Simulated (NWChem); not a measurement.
# C2H4AlF2N; SMILES of its parts N#CC.[AlH]([F])[F]

```xyz
10

Al     0.0001     1.2908     0.4254
H      0.0001     1.4508     1.9995
F      1.4103     1.6337    -0.3987
F     -1.4098     1.6347    -0.3989
C      0.0001    -3.3318    -0.1708
C     -0.0003    -1.8895     0.0211
N     -0.0006    -0.7465     0.1724
H     -0.9389    -3.6420    -0.6395
H      0.1033    -3.8343     0.7959
H      0.8362    -3.6178    -0.8164
```
Atoms are numbered in this order, from 1.

Program: NWChem. Coordinates come from a B3LYP/6-31G* (spherical d) optimisation. Ions are spin-unrestricted doublets at the neutral geometry; other ion states weren't tried.

Problem. Order these by “ΔSCF minus −ε(HOMO) (eV)”, lowest first: LRC-wPBEh/def2-SVP; PBE/def2-SVP; Hartree-Fock/def2-SVP.

Solution. Hartree-Fock/def2-SVP (-1.31), LRC-wPBEh/def2-SVP (2.53), PBE/def2-SVP (3.65)
